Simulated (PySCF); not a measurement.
3-methyltetrahydropyran, C6H12O.
Atom-mapped SMILES: `[CH3:1][C@H:2]1[CH2:3][CH2:4][CH2:5][O:6][CH2:7]1`

Cartesian coordinates in Å at the GFN2-xTB level; atoms count from 1:
```
atom  x, y, z in Å
C1     2.2551   -0.2138   -0.1501
C2     0.8045    0.0638   -0.5250
C3    -0.1079   -1.1137   -0.1722
C4    -1.5560   -0.7505   -0.4945
C5    -1.9220    0.5528    0.2157
O6    -1.0536    1.6043   -0.1378
C7     0.2839    1.3134    0.1945
H8     2.3464   -0.3844    0.9207
H9     2.8877    0.6292   -0.4182
H10    2.6176   -1.0973   -0.6703
H11    0.7385    0.2445   -1.6033
H12    0.1926   -2.0045   -0.7276
H13   -0.0154   -1.3342    0.8950
H14   -2.2356   -1.5428   -0.1774
H15   -1.6656   -0.6095   -1.5715
H16   -2.9223    0.8876   -0.0669
H17   -1.8931    0.3974    1.3068
H18    0.3762    1.1710    1.2838
H19    0.8589    2.1960   -0.0942
```

NICS = −σ at a ghost point: NICS(0) at the centroid of the ring atoms, NICS(1) 1 Å to either side along the normal of their mean plane, zz for the tensor component along that normal. Level: GIAO PBE0/pcSseg-1 (PySCF, non-relativistic, gas phase) on the GFN2-xTB geometry, one conformer.

Ring bond lengths (Å), with Mayer bond orders in brackets: C2–C3 1.531 (0.99), C3–C4 1.527 (1.04), C4–C5 1.529 (1.03), C5–O6 1.409 (0.94), O6–C7 1.409 (0.94), C7–C2 1.533 (0.99).

Give the NICS values of each ring in ppm.

| ring | type | NICS(0) | NICS(1), two faces | NICS(1)zz, two faces | rms pucker (Å) | centre to ring atoms, mean (Å) |
| --- | --- | --- | --- | --- | --- | --- |
| C2–C3–C4–C5–O6–C7 | 6-membered ring with O; formal bonds all single | -2.3 | -2.2 / -2.0 | 2.3 / 2.4 | 0.23 | 1.43 |

What do they say, and how far can they be read as aromaticity?

- C2–C3–C4–C5–O6–C7: mean NICS(1)zz 2.4 ppm, near zero. C2, C3, C4, C5, C7 have four or more neighbours, and the NICS criterion for π rings isn't applied.

What is the mean of the two in-plane components of NICS at the first NICS(1) probe listed for ring C2–C3–C4–C5–O6–C7, 1 Å off the ring?

The isotropic value is a third of the trace: (3 × -2.2 − (2.3))/2 = -4.5 ppm.

How shielded are the nuclei of the rings and their hydrogens (means over atoms taken as equivalent)?

| atoms | environment | σ isotropic (ppm) |
| --- | --- | --- |
| C2 | sp3 CH carbon | 151.7 |
| C3 | ring CH2 carbon | 150.8 |
| C4 | ring CH2 carbon | 156.2 |
| C5 | sp3 carbon bound to oxygen | 115.3 |
| O6 | cyclic ether oxygen | 281.9 |
| C7 | sp3 carbon bound to oxygen | 108.1 |
| H11 | methine hydrogen | 30.27 |
| H12 | methylene hydrogen | 29.93 |
| H13 | methylene hydrogen | 30.81 |
| H14 | methylene hydrogen | 30.37 |
| H15 | methylene hydrogen | 30.07 |
| H16 | methylene hydrogen | 27.61 |
| H17 | methylene hydrogen | 28.40 |
| H18 | methylene hydrogen | 28.77 |

The list is cut; further classes of hydrogen are left out.

Timing: the PBE0/pcSseg-1 NMR shielding run behind this (19 atoms in its input) took 33 s (wall time) on one thread (processor not recorded).
